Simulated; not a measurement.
Consider the formal exchange of groups at the Si–C bond: `N=C([SeH])[SiH2]Cl` + `BC` → `CB[SiH2]Cl` + `N=C[SeH]`.

Program: an electronic-structure code. Geometries: PBE0-D4/def2-TZVP. ΔE: electronic, gas phase. CBS: MP2 limit from def2 TZ/QZ plus the TZ coupled-cluster correction, frozen cores. This one scheme is used for every species. DFT in def2-TZVPP. B3LYP here is the variant with VWN-RPA as its local correlation; programs differ in this. For Se outer-core shells are correlated without core-valence functions, which leaves a few kJ/mol of doubt a bond. Scalar relativity is left out up to krypton. Each species was taken in one conformer, which may not be the lowest.

(1) Is it downhill or uphill in electronic energy at CCSD(T)/CBS, and by how much? (Estimate.)

(2) What do these levels give: PBE-D4, r2SCAN-D4, B3LYP-D4, ωB97X-V, PBE, r2SCAN, CCSD(T)/def2-TZVPP, HF/def2-QZVPP, MP2/def2-QZVPP, SCS-MP2/def2-QZVPP, HF/CBS(def2), CCSD/CBS(def2)? (Best estimate.)

Largest T1 diagnostic among the species: 0.012.

Results:

(1) The calculation gave: Uphill: ΔE = +5.3 kcal/mol.

(2) The program gave: PBE-D4 3.3, r2SCAN-D4 4.3, B3LYP-D4 4.8, ωB97X-V 3.7, PBE 2.2, r2SCAN 4.0, CCSD(T)/def2-TZVPP 4.8, HF/def2-QZVPP 2.8, MP2/def2-QZVPP 7.2, SCS-MP2/def2-QZVPP 6.3, HF/CBS(def2) 2.8, CCSD/CBS(def2) 4.5 kcal/mol.

The D4 term adds +1.9 kcal/mol with B3LYP and +1.0 kcal/mol with PBE0; it sums over pairs of atoms, weighted by their polarisabilities, and B3LYP, whose exchange is more repulsive, gets the larger term. In def2-TZVPP, CCSD(T) changes the Hartree–Fock value by +2.1 kcal/mol (the triples alone add +0.8 kcal/mol) and MP2 changes it by +4.2 kcal/mol.

Wall times of runs on species here (6 to 10 atoms): PBE-D4/def2-TZVPP single point (4 runs), 1.4 to 3.9 s each; r2SCAN-D4/def2-TZVPP single point (4 runs), 1.9 to 8 s each; MP2/def2-QZVPP single point (3 runs), 9 to 32 s each; CCSD(T)/def2-TZVPP single point (4 runs), 7 s to 4.5 min each. They ran on 2 to 4 threads of Arm Neoverse V1 or Arm Neoverse V2 (where recorded). Some hosts were shared, and the program was a development build.
